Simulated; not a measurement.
All-electron atom: Ba2+ in [Kr] 4d10 5s1.75 5p6 5d0.25 (fractional occupations, a model configuration). All-electron calculation, scalar-relativistic Kohn-Sham, PBEsol, spin-polarised, spherical densities, finite nucleus; open shells are filled with parallel spins first (spin-orbit coupling, left out, can overturn this in heavy ions); Fermi nuclear charge, rms radius 4.8378 fm. Program: a radial shooting solver on a logarithmic mesh with Libxc functionals.

Unscreened Slater integrals over Kohn-Sham orbitals (cm^-1). They are taken over the spin-up orbitals. Empty in this configuration: 6s.

\begin{tabular}{lr}
integral & value \\ \hline
F0(5d,5d) & 71945 \\
F2(5d,5d) & 37808 \\
F4(5d,5d) & 25073 \\
F0(5d,5p) & 83365 \\
F2(5d,5p) & 39923 \\
G1(5d,5p) & 45732 \\
G3(5d,5p) & 28348 \\
F0(5d,5s) & 86365 \\
G2(5d,5s) & 28190 \\
F0(5d,4d) & 93799 \\
F2(5d,4d) & 17837 \\
F4(5d,4d) & 7352.1 \\
G0(5d,4d) & 3912.9 \\
G2(5d,4d) & 4664.2 \\
G4(5d,4d) & 3822.0 \\
F0(5d,6s) & 57158 \\
G2(5d,6s) & 17120 \\
F0(5p,5p) & 104920 \\
F2(5p,5p) & 56739 \\
F0(5p,5s) & 112050 \\
G1(5p,5s) & 75009 \\
F0(5p,4d) & 130920 \\
F2(5p,4d) & 37415 \\
G1(5p,4d) & 10927 \\
G3(5p,4d) & 10506 \\
F0(5p,6s) & 61566 \\
G1(5p,6s) & 5622.7 \\
F0(5s,5s) & 121350 \\
F0(5s,4d) & 148150 \\
G2(5s,4d) & 16995 \\
F0(5s,6s) & 62764 \\
G0(5s,6s) & 3220.2 \\
F0(4d,4d) & 247170 \\
F2(4d,4d) & 125700 \\
F4(4d,4d) & 83890 \\
F0(4d,6s) & 66642 \\
G2(4d,6s) & 2230.7 \\
F0(6s,6s) & 50391 \\
\end{tabular}

Derived for the open shells (J is the average intra-shell exchange parameter used in DFT+U). 5d: Racah B = F2/49 - 5 F4/441 = 487.3 cm^-1, C = 35 F4/441 = 1990 cm^-1, C/B = 4.08, F4/F2 = 0.663, J = (F2 + F4)/14 = 4492 cm^-1.

Timing: the calculation behind this needed 0.25 s (wall time) on one thread (processor not recorded).
